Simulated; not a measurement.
Polarisability of the seaborgium ion Sg2+, [Rn] 5f14 6d3 7s1, at imaginary frequency. All-electron calculation, scalar-relativistic Kohn-Sham, exchange-only LDA, spin-polarised, spherical densities, finite nucleus; open shells are filled with parallel spins first (spin-orbit coupling, left out, can overturn this in heavy ions); Fermi nuclear charge, rms radius 5.97 fm (estimated from 0.836 A^(1/3) + 0.57 fm). Program: a radial shooting solver on a logarithmic mesh with Libxc functionals. Response by self-consistent Sternheimer equations with the Hartree and adiabatic exchange-only LDA kernel, the relativistic mass of each level held fixed and spin-orbit coupling left out.

| w (hartree) | alpha1(iw) (bohr^3) |
|---|---|
| 0.00266 | 22.25 |
| 0.0143 | 22.22 |
| 0.0360 | 22.06 |
| 0.0697 | 21.55 |
| 0.118 | 20.39 |
| 0.186 | 18.32 |
| 0.280 | 15.40 |
| 0.413 | 12.09 |
| 0.605 | 8.941 |
| 0.892 | 6.272 |
| 1.35 | 4.148 |
| 2.12 | 2.518 |
| 3.59 | 1.328 |
| 6.94 | 0.5385 |
| 17.5 | 0.1243 |

Static values: alpha1 = 22.25 bohr^3 (3.298 angstrom^3; uncoupled 36.91). C6 = 189.0, triple-dipole C9 = 2797 atomic units. One-pole (London) frequency 4 C6 / (3 alpha1^2) = 0.509 hartree, against 0.748 for minus the highest occupied eigenvalue.

The calculation behind this needed 2.6 s of wall time on one thread (processor not recorded).
